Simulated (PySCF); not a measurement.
The aim was a calculation of H₂AlFO₂, singlet, geometry from GFN2-xTB (such geometries of metal compounds can be far from the true shape) with PySCF with PBE0/6-31G, TDA.

PySCF was given this input:
```python
from pyscf import gto, scf, dft, tdscf

mol = gto.M(
    atom='''
Al    0.00119955    0.00151916   -0.00023626
F    -1.28095269   -1.03138307   -0.08172451
O    -0.13699250    1.39552673   -0.85997767
H     0.32417745    2.19451172   -1.07231224
O     1.33034136   -0.37737635    0.90371988
H     1.64201168   -1.07701625    1.46096657
''',
    basis='6-31g',
    verbose=4,
)

mf = dft.RKS(mol)
mf.xc = 'pbe0'
mf.max_cycle = 2
mf.kernel()
td = mf.TDA()
td.nstates = 5
td.kernel()
td.analyze()
```

Output, abridged:

```
eigh lindep = 1e-12
eigh level_shift = 0
eigh max_cycle = 100

WARN: Ground state SCF is not converged

Excitation energies (eV)
[3.40484886 3.59867601 4.38784871 4.48706536 5.11928344]

** Singlet excitation energies and oscillator strengths **
Excited State   1:      3.40485 eV    364.14 nm  f=0.0004
      20 -> 21       -0.70425
Excited State   2:      3.59868 eV    344.53 nm  f=0.0119
      19 -> 21       -0.69750
Excited State   3:      4.38785 eV    282.56 nm  f=0.0904
      18 -> 21        0.68111
      20 -> 22       -0.14642
Excited State   4:      4.48707 eV    276.31 nm  f=0.0487
      17 -> 21       -0.69486
Excited State   5:      5.11928 eV    242.19 nm  f=0.0118
      19 -> 22       -0.69913

** Transition electric dipole moments (AU) **
state          X           Y           Z        Dip. S.      Osc.
  1         0.0295     -0.0322     -0.0569      0.0051      0.0004
  2        -0.0926      0.2874     -0.2105      0.1355      0.0119
  3         0.8158      0.3536      0.2234      0.8406      0.0904
  4         0.2738     -0.2984     -0.5278      0.4426      0.0487
  5         0.1262     -0.1375     -0.2432      0.0940      0.0118

** Transition velocity dipole moments (imaginary part, AU) **
state          X           Y           Z        Dip. S.      Osc.
  1        -0.0027      0.0029      0.0052      0.0000      0.0002
  2        -0.0153      0.0547     -0.0389      0.0047      0.0239
  3         0.1693      0.0490      0.0602      0.0347      0.1434
  4         0.0382     -0.0417     -0.0737      0.0086      0.0349
  5         0.0391     -0.0426     -0.0754      0.0090      0.0320

** Transition magnetic dipole moments (imaginary part, AU) **
state          X           Y           Z
  1         0.5989      0.3432      0.1168
  2         0.3468     -0.3777     -0.6681
  3         0.0579     -0.0631     -0.1115
  4         0.1403     -0.4025      0.3004
  5         0.2633     -0.1179      0.2033
```

**Question.** Diagnose this run.

**Answer.** The response ran on an unconverged SCF. The run doesn't converge: `WARN: Ground state SCF is not converged`. Mend: converge the SCF first.
```diff
 mf.xc = 'pbe0'
-mf.max_cycle = 2
 mf.kernel()
```
The mended run converges to -493.61134 Eh.
